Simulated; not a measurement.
Program: an electronic-structure code.

Input file:

```yaml
crystal:
  periodic: [false, false, false]
  atoms:
    - { symbol: B, position_ang: [-0.753767, 0.941966, -0.082348] }
    - { symbol: Si, position_ang: [0.512083, -0.620722, 0.038589] }
    - { symbol: F, position_ang: [0.60631, -1.186826, 1.53892] }
    - { symbol: F, position_ang: [0.024557, -1.846824, -0.877621] }
    - { symbol: H, position_ang: [-1.343747, 1.179954, -1.096012] }
    - { symbol: H, position_ang: [-0.872791, 1.709719, 0.827976] }
    - { symbol: H, position_ang: [1.888455, -0.245366, -0.395204] }
basis:
  gaussian: { orbitals: "6-31G*" }
hamiltonian:
  xc: pbe0
  dispersion: d4
neb:
  order_check: false
  images: 5
  f_tol: 0.03
  max_iterations: 8
  spring: 50.0
  final_atoms:
    - { symbol: B, position_ang: [-0.32080747, 0.92657583, -0.18330934] }
    - { symbol: Si, position_ang: [-0.03969849, -0.90600151, 0.2476773] }
    - { symbol: F, position_ang: [0.73862873, -1.42471693, 1.53861694] }
    - { symbol: F, position_ang: [0.16783433, -2.07656596, -0.81431554] }
    - { symbol: H, position_ang: [-0.93378621, 1.07728921, -1.19939579] }
    - { symbol: H, position_ang: [-0.45493094, 1.61191587, 0.78771128] }
    - { symbol: H, position_ang: [0.90386005, 0.72340448, -0.42268485] }
  initial_path: idpp
  relax_end_points: true
```

Run as:

```bash
$ dft run input.yaml --threads 1 --pin off --max-ram 2048MiB --backend cpu --events-out ev --progress --plain --runs-dir out
```

Question: Does this input run?

Answer: The input was rejected before any iteration.

```
Error: invalid value for `basis.gaussian`: such a run doesn't read neb.relax_end_points; remove what it names
```

Timing: the PBE0-D4/6-31G* path search behind this (7 atoms in its input) lasted 0.01 s of wall time on one thread of Intel Xeon 6975P-C (Granite Rapids). The host was shared, and the program was a development build.
